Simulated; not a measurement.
One change: `CO[Si](O)(O)O[SiH3]` becomes `CO[Si](O)(O)O`.

PBE0-D4/def2-TZVP geometries, multiplicity 1. Each molecule was computed in one conformer, which needn't be the lowest.

| property | `CO[Si](O)(O)O[SiH3]` |
| --- | --- |
| HOMO energy (PBE/def2-TZVPP) / eV | -6.78 |
| HOMO–LUMO gap (B3LYP/def2-TZVPP) / eV | 8.06 |
| HOMO–LUMO gap (PBE0/def2-TZVPP) / eV | 8.58 |
| HOMO–LUMO gap (ωB97M-V/def2-TZVPP) / eV | 12.58 |
| LUMO energy (B3LYP/def2-TZVPP) / eV | -0.11 |
| size of the dipole moment (B3LYP/def2-TZVPP) / D | 1.33 |

Task: Give the same properties after the change, and the shifts. (An estimate is asked.)

Result: The calculation gave: 
```
                                        property  `CO[Si](O)(O)O`  shift
               HOMO energy (PBE/def2-TZVPP) / eV            -6.64   0.14
           HOMO–LUMO gap (B3LYP/def2-TZVPP) / eV             8.09   0.03
            HOMO–LUMO gap (PBE0/def2-TZVPP) / eV             8.72   0.14
         HOMO–LUMO gap (ωB97M-V/def2-TZVPP) / eV            12.59   0.01
             LUMO energy (B3LYP/def2-TZVPP) / eV             0.04   0.15
size of the dipole moment (B3LYP/def2-TZVPP) / D             0.24  -1.09
```

With PBE0 the HOMO rises by 0.13 eV and the LUMO rises by 0.26 eV, so the gap widens by about 0.13 eV. PBE moves the HOMO by 0.14 eV and ωB97M-V by 0.12 eV. Dipoles are sizes alone; their direction can turn.

B3LYP here is the variant with VWN-RPA as its local correlation; programs differ in this.

Positive LUMOs are unbound, so they and the gaps depend on the basis.

Wall times of runs on species here (12 to 15 atoms): PBE0-D4/def2-TZVPP single point (2 runs), 3.3 to 3.4 s each on 2 to 4 threads, plus one NVIDIA H100 GPU for one of the runs; PBE0-D4/def2-TZVP vibrational analysis, 3.2 min on 4 threads. They ran on AMD EPYC 7R13 or Arm Neoverse V2. The hosts and some GPUs were shared with other jobs. The program was a development build.
